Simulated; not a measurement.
Reactions of `[CH3][Ga]([Cl])[SeH]`.

Program: an electronic-structure code. Geometries: PBE0-D4/def2-TZVP. ΔE: electronic, gas phase. CCSD(T)/CBS is the MP2 limit (def2-TZVPP, def2-QZVPP) plus CCSD(T) − MP2 in def2-TZVPP, frozen cores. This one scheme is used for every species. Functionals use def2-TZVPP. No spin–orbit coupling; open shells (•) take unrestricted orbitals. For Ga, Se outer-core shells are correlated without core-valence functions, which leaves a few kJ/mol of doubt a bond. Scalar relativity is left out up to krypton. Each species was taken in one conformer, which may not be the lowest.

| reaction | r2SCAN-D4 (kJ/mol) | CCSD(T)/CBS(def2) (kJ/mol) |
| --- | --- | --- |
| `[CH3][Ga]([Cl])[SeH]` + CH₃OH → `C[O][Ga]([CH3])[Cl]` + H₂Se | 53 | 54 |
| `[CH3][Ga]([Cl])[SeH]` + HCl → `[Cl][Ga]([Cl])[SeH]` + CH₄ | -122 | -113 |
| `[CH3][Ga]([Cl])[SeH]` + NH₃ → `[CH3][Ga]([NH2])[Cl]` + H₂Se | 67 | 63 |
| `[CH3][Ga]([Cl])[SeH]` + `CCC(=O)S` → `O=C(S)[SeH]` + `C[CH2][Ga]([CH3])[Cl]` | 139 | 139 |
| `[CH3][Ga]([Cl])[SeH]` → `[CH3][Ga][Cl]`• + `[SeH]`• | 332 | 355 |

Largest T1 diagnostic: 0.015, for `O=C(S)[SeH]`.

Wall times of runs on species here: PBE0-D4/def2-TZVP vibrational analysis (13 runs), 1.5 s to 2.8 min each. They ran on 2 to 4 threads of various AMD EPYC, Arm Neoverse and Intel Xeon processors (where recorded), plus one NVIDIA H100 GPU for one of the runs. Some shared hosts and GPUs; development build.
